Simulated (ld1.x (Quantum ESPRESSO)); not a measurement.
# lutetium ultrasoft: all-electron and pseudo phase curves

ld1.x (Quantum ESPRESSO) 7.5 input, shortened:

```
&input
   title='Lu', zed=71., rel=1, dft='PBE', iswitch=3,
   config='[Xe] 4f14 5d1 6s1 6p0'
 /
 &inputp
   pseudotype=3, tm=.true., lloc=-1, rcloc=1.40,
   nlcc=.true., new_core_ps=.true., rcore=1.70,
   which_augfun='PSQ', rmatch_augfun_nc=.true.
 /
6
5S  1  0   2.00   0.00  1.60  1.70  0.0
6S  2  0   1.00   0.00  1.60  1.70  0.0
5P  2  1   6.00   0.00  2.15  2.50  0.0
6P  3  1   0.00   0.00  2.15  2.50  0.0
5D  3  2   1.00   0.00  2.05  2.50  0.0
5D  3  2   0.00  -0.05  2.05  2.50  0.0
 &test
   configts(1)='5s2 5p6 5d1 6s1 6p0'
 /
```

The phase is arctan(r·u′/u) with u = r·R(r), unwrapped; energies in Ry, scanned from -7 to 5 Ry. A pole is an energy at which the radial function vanishes at the test radius. The pseudo phase is shifted by a multiple of π to meet the all-electron one at the reference energy, and phase errors are pseudo minus all-electron; the curves can meet again beyond the range given. Levels narrower than the energy grid can be missing from the lists of poles.

| channel | radius (bohr) | reference energy (Ry) | poles, all-electron | poles, pseudo | unbroken range about the reference energy with phases within 0.05 rad | phase error 1 Ry above the reference energy (rad) |
| --- | --- | --- | --- | --- | --- | --- |
| s | 2.70 | -0.75 | -4.94, 2.17 | -4.94, 2.10 | below 3.8 | -0.002 |
| p | 2.70 | -0.44 | -2.67, 3.80 | -2.70, 2.35 | -2.9 to 0.2 | -0.256 |
| d | 2.70 | -0.58 | 0.26 | 0.26 | below 2.4 | -0.000 |

The ghost test of this file was not conclusive. Its overlap operator is not positive definite in a basis up to 400 Ry (lowest eigenvalue p -0.44), so the file is unfit for use: the generalised eigenproblem breaks down once the basis is large enough, and its test numbers describe a broken file.

Phases in the d channel:

| E (Ry) | all-electron | pseudo |
| --- | --- | --- |
| -7.00 | 1.424 | 1.424 |
| -6.48 | 1.417 | 1.417 |
| -5.96 | 1.410 | 1.410 |
| -5.44 | 1.401 | 1.401 |
| -4.92 | 1.391 | 1.391 |
| -4.40 | 1.379 | 1.378 |
| -3.88 | 1.363 | 1.363 |
| -3.36 | 1.343 | 1.342 |
| -2.84 | 1.314 | 1.314 |
| -2.32 | 1.271 | 1.271 |
| -1.80 | 1.195 | 1.195 |
| -1.28 | 1.007 | 1.007 |
| -0.76 | 0.034 | 0.034 |
| -0.24 | -1.319 | -1.319 |
| 0.28 | -1.576 | -1.576 |
| 0.80 | -1.693 | -1.693 |
| 1.32 | -1.791 | -1.793 |
| 1.84 | -1.924 | -1.931 |
| 2.36 | -2.200 | -2.235 |
| 2.88 | -3.043 | -3.229 |
| 3.40 | -4.054 | -4.171 |
| 3.92 | -4.388 | -4.452 |
| 4.44 | -4.523 | -4.572 |
| 4.96 | -4.596 | -4.642 |

Cost: the run behind this took 2.1 s of wall time on one thread (processor not recorded).
